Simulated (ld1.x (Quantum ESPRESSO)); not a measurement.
# Scattering properties, TM potential for Am (Z = 95)

- Element: Am (Z = 95)
- Generator: ld1.x (Quantum ESPRESSO) 7.5
- Type: norm-conserving Troullier–Martins (Kleinman–Bylander form)
- Functional: LDA (PZ)
- Relativity: scalar-relativistic
- Frozen core: [Rn]
- Valence charge: 9
- Reference configuration: 5f6.5 6d0.5 7s2 7p0
- Partial waves: 7s (bound): rc 2.65 bohr; 6d (bound): rc 3.00 bohr; 5f (bound): rc 1.50 bohr; 7p (bound, empty): rc 3.50 bohr
- Local potential: the p channel
- Core correction: a·sin(br)/r model core inside 0.90 bohr

The phase is arctan(r·u′/u) with u = r·R(r), unwrapped; energies in Ry, scanned from -2 to 5 Ry. A pole is an energy at which the radial function vanishes at the test radius. The pseudo phase is shifted by a multiple of π to meet the all-electron one at the reference energy, and phase errors are pseudo minus all-electron; the curves can meet again beyond the range given. Levels narrower than the energy grid can be missing from the lists of poles.

| channel | radius (bohr) | reference energy (Ry) | poles, all-electron | poles, pseudo | unbroken range about the reference energy with phases within 0.05 rad | phase error 1 Ry above the reference energy (rad) |
| --- | --- | --- | --- | --- | --- | --- |
| s | 3.82 | -0.32 | 0.60 | -1.68, 0.75, 4.37 | -1.4 to 1.2 | +0.031 |
| p | 3.82 | -0.08 | -1.75, 1.70 | 0.83, 3.02 | -1.5 to 0.1 | -0.274 |
| d | 3.82 | -0.13 | 0.24, 3.48 | 0.27, 4.67 | below 0.7 | +0.074 |
| f | 3.82 | -0.32 | -0.30, 2.25 | -0.30, 4.12 | -0.3 to 0.0 | +0.338 |

Note: ghost state, extra bound levels that the all-electron valence spectrum of the same l lacks: s at -23.2 eV. A true bound ghost makes a file unfit for plane-wave use.

Phases in the s channel:

```json
{"E (Ry)": "-2.00", "all-electron": "1.348", "pseudo": "4.449"}
{"E (Ry)": "-1.76", "all-electron": "1.325", "pseudo": "4.058"}
{"E (Ry)": "-1.52", "all-electron": "1.294", "pseudo": "1.364"}
{"E (Ry)": "-1.28", "all-electron": "1.247", "pseudo": "1.287"}
{"E (Ry)": "-1.04", "all-electron": "1.171", "pseudo": "1.202"}
{"E (Ry)": "-0.80", "all-electron": "1.019", "pseudo": "1.047"}
{"E (Ry)": "-0.56", "all-electron": "0.604", "pseudo": "0.626"}
{"E (Ry)": "-0.32", "all-electron": "-0.528", "pseudo": "-0.528"}
{"E (Ry)": "-0.08", "all-electron": "-1.196", "pseudo": "-1.185"}
{"E (Ry)": "0.16", "all-electron": "-1.413", "pseudo": "-1.395"}
{"E (Ry)": "0.40", "all-electron": "-1.516", "pseudo": "-1.492"}
{"E (Ry)": "0.64", "all-electron": "-1.580", "pseudo": "-1.551"}
{"E (Ry)": "0.88", "all-electron": "-1.629", "pseudo": "-1.592"}
{"E (Ry)": "1.12", "all-electron": "-1.673", "pseudo": "-1.626"}
{"E (Ry)": "1.36", "all-electron": "-1.720", "pseudo": "-1.656"}
{"E (Ry)": "1.60", "all-electron": "-1.776", "pseudo": "-1.687"}
{"E (Ry)": "1.84", "all-electron": "-1.857", "pseudo": "-1.721"}
{"E (Ry)": "2.08", "all-electron": "-1.998", "pseudo": "-1.764"}
{"E (Ry)": "2.32", "all-electron": "-2.320", "pseudo": "-1.824"}
{"E (Ry)": "2.56", "all-electron": "-3.195", "pseudo": "-1.925"}
{"E (Ry)": "2.80", "all-electron": "-4.036", "pseudo": "-2.150"}
{"E (Ry)": "3.04", "all-electron": "-4.341", "pseudo": "-2.886"}
{"E (Ry)": "3.28", "all-electron": "-4.474", "pseudo": "-4.033"}
{"E (Ry)": "3.52", "all-electron": "-4.547", "pseudo": "-4.411"}
{"E (Ry)": "3.76", "all-electron": "-4.594", "pseudo": "-4.554"}
{"E (Ry)": "4.00", "all-electron": "-4.628", "pseudo": "-4.633"}
{"E (Ry)": "4.24", "all-electron": "-4.654", "pseudo": "-4.687"}
{"E (Ry)": "4.48", "all-electron": "-4.675", "pseudo": "-4.733"}
{"E (Ry)": "4.72", "all-electron": "-4.693", "pseudo": "-4.777"}
{"E (Ry)": "4.96", "all-electron": "-4.709", "pseudo": "-4.829"}
```

The phases are scanned on a grid, which can step over a narrow ghost, so a range of agreement may be shorter than given.

The calculation behind this took 2.6 s (wall time) on one thread (processor not recorded).
